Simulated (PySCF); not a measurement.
ClK, charge +1, doublet, geometry from GFN2-xTB (such geometries of metal compounds can be far from the true shape) (a state made from the parent by changing its charge; the spin is typed, not shown lowest).

PySCF was given this input:
```python
from pyscf import gto, scf, dft

mol = gto.M(
    atom='''
K    -0.000000   -0.000000   -1.529491
Cl    0.000000    0.000000    1.709431
''',
    basis='def2-tzvp',
    charge=1,
    spin=1,
    verbose=4,
)

mf = dft.UKS(mol)
mf.xc = 'r2scan'
mf.kernel()
```

Problem. What does this run give for the HOMO energy, Mulliken (on the basis functions themselves) charges in atom order, total energy, nuclear repulsion energy, number of basis functions?

Solution. 
```
Quantity                                                                        Value
------------------------------------------------------------------  -----------------
HOMO energy                                                                 -12.88 eV
Mulliken (on the basis functions themselves) charges in atom order  K1 0.95, Cl2 0.05
total energy                                                          -1059.838249 Ha
nuclear repulsion energy                                                   52.7720 Eh
number of basis functions                                                          70
```

These values belong to the state on which the SCF converged, which isn't shown to be the lowest.
